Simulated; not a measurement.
Bk82+, 15 electrons, occupied as [Ne] 3s2 3p3. Calculated with a radial shooting solver on a logarithmic mesh with Libxc functionals: scalar-relativistic Kohn-Sham, LB94 model potential, spin-polarised, spherical densities, finite nucleus; open shells are filled with parallel spins first (spin-orbit coupling, left out, can overturn this in heavy ions); Fermi nuclear charge, rms radius 5.82 fm (estimated from 0.836 A^(1/3) + 0.57 fm).

Radial electron density D(r) = 4 pi r^2 rho(r):

```
   r/bohr * D(r) (the largest magnitude, 170, reaches the edge; | marks zero)
 0.001499 |              *
 0.001676 |                *
  0.00186 |                  *
 0.002064 |                    *
 0.002309 |                       *
 0.002562 |                         *
 0.002842 |                            *
 0.003179 |                               *
 0.003528 |                                 *
 0.003914 |                                    *
 0.004378 |                                      *
 0.004858 |                                        *
  0.00539 |                                          *
 0.006029 |                                           *
  0.00669 |                                            *
 0.007423 |                                             *
 0.008303 |                                            *
 0.009213 |                                            *
  0.01022 |                                           *
  0.01143 |                                         *
  0.01269 |                                       *
  0.01408 |                                      *
  0.01575 |                                     *
  0.01747 |                                     *
  0.01939 |                                      *
  0.02169 |                                        *
  0.02406 |                                           *
   0.0267 |                                              *
  0.02986 |                                                  *
  0.03314 |                                                     *
  0.03677 |                                                      *
  0.04113 |                                                     *
  0.04563 |                                                  *
  0.05063 |                                             *
  0.05664 |                                     *
  0.06284 |                              *
  0.06973 |                        *
  0.07799 |                   *
  0.08654 |                 *
  0.09603 |                *
   0.1074 |                 *
   0.1192 |                *
   0.1322 |               *
   0.1479 |            *
   0.1641 |         *
   0.1821 |      *
   0.2037 |   *
    0.226 | *
   0.2508 |*
   0.2805 *
   0.3113 *
   0.3454 *
   0.3863 *
   0.4286 *
```

D(r) has 3 maxima, at r = 0.00754, 0.0374, 0.108 bohr, and minima at 0.0168, 0.0984 bohr, inside which lie 1.90, 10.79 electrons.

The run behind this took 0.14 s of wall time on one thread (processor not recorded).
